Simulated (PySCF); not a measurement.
Computed shifts of a molecule C₂H₅FO₂Si, PBE0/pcSseg-1 in PySCF, GIAO, gas phase, equivalent atoms averaged, in ppm (number of nuclei): ¹⁹F: -44.1 (1). ¹³C: 144.4 (1), 107.5 (1). ²⁹Si: -71.6 (1). ¹H: 6.45 (2), 4.22 (3). References: ¹⁹F against CFCl3 (σ = 167.2 ppm); ¹³C against TMS (σ = 186.3 ppm); ²⁹Si against TMS (σ = 352.7 ppm); ¹⁷O against H2O (σ = 334.2 ppm); ¹H against TMS (σ = 31.56 ppm), references at their B3LYP-D3(BJ)/def2-TZVP geometries, non-relativistic. The structure is a stationary point at B3LYP-D3(BJ)/def2-SVP. Other conformers were not sampled.

Problem. Which molecule gave these data?
A. O[C@@H]1CO[Si@@H]1F
B. C[Si@H](F)C(=O)O
C. FC1([SiH3])OCO1
D. C[Si]1(F)OCO1

Solution. C, FC1([SiH3])OCO1
